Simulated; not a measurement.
Starting geometry of a relaxation: Cl5Si2 (intended: SMILES Cl[Si](Cl)[Si](Cl)(Cl)Cl), all coordinates scaled by 1.25.

```xyz
7

Cl     2.4164    -2.3842    -0.9585
Si     1.6741     0.0226    -0.6592
Cl     3.1935     1.0513     1.0965
Si    -1.1273     0.2183     0.0505
Cl    -2.0811    -0.9819     2.0744
Cl    -1.6411     2.6793     0.3541
Cl    -2.4344    -0.6054    -1.9578
```
Charge 0, spin multiplicity 2.

Task: Does this structure survive relaxation with PBE/def2-TZVP, unrestricted, and what comes out?

Result: After 15 energy evaluations the energy has fallen by 128.1 kcal/mol and the intended bonds are there. Against the start: Newly counted as bonds: Si2–Si4 (2.90 → 2.37 Å). The end point (Cs): minimum.

Final geometry:
```xyz
7

Cl     1.8474    -1.9572    -0.8069
Si     1.3851     0.0431    -0.5452
Cl     2.4842     0.8082     1.0330
Si    -0.9197     0.2198    -0.0119
Cl    -1.4399    -0.7972     1.6979
Cl    -1.3622     2.2121     0.2280
Cl    -1.9948    -0.5288    -1.5948
```

At the end point <S²> = 0.75. Bonds are judged by distance (1.2 times the sum of covalent radii, 1.32 for bridging hydrogen, 1.5 where pieces are held stiffly; atoms across a flat four-ring of two O, N, S or halogen bridges, and doubly bridged s-block atoms, are not joined).
